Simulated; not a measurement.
Reactions of BFH2O (`OBF`).

Computed with an electronic-structure code on PBE0-D4/def2-TZVP structures; ΔE is electronic, products minus reactants. CBS: MP2 limit from def2 TZ/QZ plus the TZ coupled-cluster correction, frozen cores. Small cases extrapolate CCSD(T) itself. Functionals use def2-TZVPP. B3LYP here is the variant with VWN-RPA as its local correlation; programs differ in this. For Br, Ge outer-core shells are correlated without core-valence functions, which leaves a few kJ/mol of doubt a bond. Scalar relativity is left out up to krypton. One conformer a species, not always the lowest.

```csv
reaction,B3LYP-D4 (kcal/mol),CCSD(T)/CBS(def2) (kcal/mol)
`OBF` + CH₃NH₂ → `CNBF` + H₂O,2.0,1.4
`OBF` + `C#N` → `N#CBF` + H₂O,26.7,26.4
`OBF` + HBr → `FBBr` + H₂O,17.1,15.0
`OBF` + `N[CH](O)[GeH2][F]` → `NC(O)BF` + `[OH][GeH2][F]`,23.4,23.2
`OBF` + `BN(C=C)[SiH2][SiH3]` → `OB(F)[SiH2][SiH3]` + `BNC=C`,10.5,11.7
`OBF` + `OCO` → `OBOCO` + H–F,6.3,5.0
`OBF` + `FCS` → `FBSCF` + H₂O,18.2,16.8
`OBF` + `O[SiH2][SiH2]S` → `FB[SiH2]S` + `O[SiH2]O`,16.5,15.2
`OBF` + `OCS` → `OBSCO` + H–F,16.9,15.3
`OBF` + `FCCl` → `OBC(F)Cl` + H–F,35.4,33.6
```

Largest T1 diagnostic: 0.015, for `N#CBF`.

Extrapolated directly: `OBF` + `C#N` → `N#CBF` + H₂O.

Wall-clock times of runs on species here: PBE0-D4/def2-TZVP vibrational analysis (20 runs), 0.8 s to 2.7 min each. They ran on 2 to 4 threads of various AMD EPYC, Arm Neoverse and Intel Xeon processors (where recorded), plus one NVIDIA H100 GPU for one of the runs. Some shared hosts and GPUs; development build.
